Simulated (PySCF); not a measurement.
Levels of Md(82+) from EOM-EA-GCCSD

Reference: closed-shell Md(83+), [Ar]; one electron is added. Calculated with PySCF 2.14, two-component X2C-1e with screened spin-orbit coupling, an uncontracted even-tempered set (17 s from 12 bohr⁻², ratio 2.6; 15 p from 16 bohr⁻², ratio 2.6; 5 d from 17 bohr⁻², ratio 2.8; 3 f from 240 bohr⁻², ratio 2.8); frozen [Ne]; the 58 highest virtual spinors dropped; of the others 54 kept and the rest restored at second order. No Breit or QED terms. Binding energies in eV.

| level | Koopmans | second order | EOM-CCSD |
| --- | --- | --- | --- |
| 3d3/2 | 11549.7 | 11551.3 | 11551.1 |
| 3d5/2 | 11229.2 | 11230.3 | 11230.1 |

For comparison, the ionisation energy of Md(82+) is 11560 ± 170 eV (theoretical estimate listed by NIST; NIST Atomic Spectra Database, ionization energies).

Only part of the computed levels is shown.
